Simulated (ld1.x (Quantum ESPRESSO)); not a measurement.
LDA (PZ) TM dataset for bromine (Br), fully relativistic all-electron reference.

```
Element                 : Br (Z = 35)
Generator               : ld1.x (Quantum ESPRESSO) 7.5
Type                    : norm-conserving Troullier–Martins (Kleinman–Bylander form)
Functional              : LDA (PZ)
Relativity              : fully relativistic
Frozen core             : [Ar]
Valence charge          : 17
Reference configuration : 3d10 4s2 4p5
Partial waves           : 4p (bound): rc 1.85 bohr; 3d (bound): rc 0.55 bohr; 4s (bound): rc 1.00 bohr
Local potential         : the s channel
Core correction         : Bessel-smoothed model core inside 0.30 bohr
```

Open shells are filled in proportion to 2j + 1 (rel_dist='average').

Task: Does this generation succeed?

Result: No. ld1.x (Quantum ESPRESSO) 7.5 stopped with "run_pseudo: Errors in PS-KS equation": the pseudo-atom solver did not find the valence states with the expected number of nodes, which is the usual sign of a ghost state. Before that it printed "Warning: n=3, l=2 expected 0 nodes, found 1".

Run time: the run behind this lasted 0.44 s of wall time on one thread (processor not recorded).
